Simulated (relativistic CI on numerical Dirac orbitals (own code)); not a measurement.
Method of calculation: Dirac-Coulomb-Breit CI, orbitals from a KLI potential per configuration, model QED, unscaled Slater integrals (own radial code, finite nucleus).

The strongest absorption lines from the ground level of an ion, among the configurations computed and to levels below about 455 eV (vacuum wavelength in Å, gf): 27.253 (0.00092), 27.526 (0.008), 27.832 (4.4), 28.120 (0.0017), 28.228 (0.045), 28.254 (0.0014), 28.340 (0.0009), 28.387 (0.27).

Problem. Which ion is it?
A. Hs51+
B. Rf49+
C. Rf47+
D. Cm39+

Solution. C. Rf47+ has 57 electrons and the ground level 4s2 4p6 4d10 4f11 4I°_15/2; the strongest line goes to 4s2 4p6 4d9 4f12 4I_15/2. The pattern of lines fixes the number of electrons, and along that sequence the line energies rise steadily with the charge (about as its square where n changes within one kind of shell, about linearly where n is kept but much faster in heavy ions where fine structure, which grows about as Z⁴, sets the gap, and irregularly where shells cross), which fixes Z. Configurations outside the model, such as inner-shell arrays, can give stronger lines. At this charge energies of transitions that change n are usually good to better than 1 %, and those within a shell (Δn = 0) to a few per cent.

LS names give the leading component of a level, which can be under half, so a name can repeat, a term be missing and a line seem to break the LS rules.

The calculation behind this took 2.9 s on one thread (processor not recorded).
